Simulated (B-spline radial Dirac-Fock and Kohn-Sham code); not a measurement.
Sg⁵⁺: non-radiative channels of the K vacancy

System: Sg⁵⁺, [Rn] 5f14 6d1 (predicted ground configuration).

Method: independent-particle radiative and Coulomb Auger rates from relativistic LDA hole-state orbitals, with Dirac-Fock energies. Computed with a radial atomic solver. Kinetic energies are configuration averages from the vacuum level; the two-hole energies are estimated from single-hole states. The rates lack the Breit term, which in heavy atoms raises K-L1L1 and K-L1L2.

```csv
transition,kinetic energy (eV),width (meV),share (%)
K-L1L1,98619.6,340,12.1
K-L1L2,99648.1,615,21.9
K-L2L2,100541.3,24.8,0.9
K-L1L3,107593.4,197,7.0
K-L2L3,108544.7,399,14.2
K-L3L3,116470.3,98.7,3.5
K-L1M1,122966.5,142,5.1
K-L1M2,123415.7,147,5.2
K-L2M1,123980.2,103,3.7
K-L1M3,125342.6,52.0,1.8
K-L2M3,126364.4,90.1,3.2
K-L1N1,129336.8,39.7,1.4
K-L1N2,129556.5,41.3,1.5
K-L1N3,130100.0,14.8,0.5
K-L2N1,130364.6,27.1,1.0
K-L2N3,131129.7,24.7,0.9
K-L3M1,131862.2,30.8,1.1
K-L3M2,132320.1,71.3,2.5
K-L3M3,134249.4,44.4,1.6
K-L3N2,138458.7,18.7,0.7
K-L3N3,139002.7,12.2,0.4
K-M1M1,147090.4,14.5,0.5
K-M1M2,147582.9,25.1,0.9
K-M2M3,149948.1,16.5,0.6
```

The listed channels hold 92 % of the non-radiative rate. Summed by principal shells, of 2.82 eV in all: KLL 59.4 %, KLM 25.9 %, KLN 7.2 %, KMM 2.7 %, KLO 2.0 %, KMN 1.5 %.
